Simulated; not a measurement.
Species: the neodymium ion Nd4+. Configuration: [Xe] 4f2.

All-electron calculation, scalar-relativistic Kohn-Sham, RPBE, spin-polarised, spherical densities, finite nucleus; open shells are filled with parallel spins first (spin-orbit coupling, left out, can overturn this in heavy ions); Fermi nuclear charge, rms radius 4.9123 fm. Program: a radial shooting solver on a logarithmic mesh with Libxc functionals.

Energy parts (hartree):
part                       energy
total                  -9620.9794
kinetic                10239.2980
electron-nucleus      -23261.9306
Hartree                 3622.4374
exchange-correlation    -220.7842

Orbitals (lengths in bohr, moments of r in powers of bohr; <r^-3> diverges for s and p1/2; r(max) is where P^2 peaks; r(90%) holds 90 % of the orbital's charge):
| orbital | occ. | eigenvalue (hartree) | <1/r> | r(90%) | r(max) | <r^-3> |
|---|---|---|---|---|---|---|
| 1s up | 1 | -1596.761 | 66.05 | 0.0426 | 0.01510 | - |
| 1s down | 1 | -1596.761 | 66.05 | 0.0426 | 0.01510 | - |
| 2s up | 1 | -259.8752 | 15.26 | 0.156 | 0.08550 | - |
| 2s down | 1 | -259.8750 | 15.26 | 0.156 | 0.08550 | - |
| 2p up | 3 | -232.4986 | 14.38 | 0.145 | 0.06893 | 9013 |
| 2p down | 3 | -232.4985 | 14.38 | 0.145 | 0.06893 | 9013 |
| 3s up | 1 | -57.95181 | 5.561 | 0.391 | 0.2438 | - |
| 3s down | 1 | -57.92695 | 5.563 | 0.391 | 0.2437 | - |
| 3p up | 3 | -49.31812 | 5.254 | 0.396 | 0.2388 | 1834 |
| 3p down | 3 | -49.29334 | 5.256 | 0.396 | 0.2387 | 1836 |
| 3d up | 5 | -37.34004 | 4.985 | 0.378 | 0.1962 | 250.2 |
| 3d down | 5 | -37.32095 | 4.987 | 0.377 | 0.1962 | 250.5 |
| 4s up | 1 | -13.07697 | 2.337 | 0.868 | 0.5643 | - |
| 4s down | 1 | -13.01168 | 2.337 | 0.867 | 0.5642 | - |
| 4p up | 3 | -10.23474 | 2.157 | 0.928 | 0.5885 | 404.3 |
| 4p down | 3 | -10.16931 | 2.157 | 0.928 | 0.5884 | 404.2 |
| 4d up | 5 | -6.18917 | 1.897 | 1.04 | 0.6154 | 46.08 |
| 4d down | 5 | -6.12361 | 1.896 | 1.05 | 0.6152 | 46.04 |
| 4f up | 2 | -1.85348 | 1.414 | 1.49 | 0.6362 | 6.144 |
| 4f down | 0 | -1.79320 | 1.405 | 1.51 | 0.6367 | 6.080 |
| 5s up | 1 | -3.06601 | 0.9522 | 1.99 | 1.282 | - |
| 5s down | 1 | -3.03094 | 0.9451 | 2.00 | 1.288 | - |
| 5p up | 3 | -2.31019 | 0.8328 | 2.26 | 1.425 | 67.30 |
| 5p down | 3 | -2.28421 | 0.8256 | 2.28 | 1.432 | 65.70 |

The highest occupied level is 4f up at -50.436 eV. Summed over all electrons, <r^2> = 33.82 bohr^2, which gives a Langevin (diamagnetic) susceptibility term of -26.8 x 10^-6 cm^3/mol. The electron density at the nucleus is 4.727e+05 e/bohr^3 (large components only).

Run time: the calculation behind this took 0.25 s (wall time) on one thread (processor not recorded).
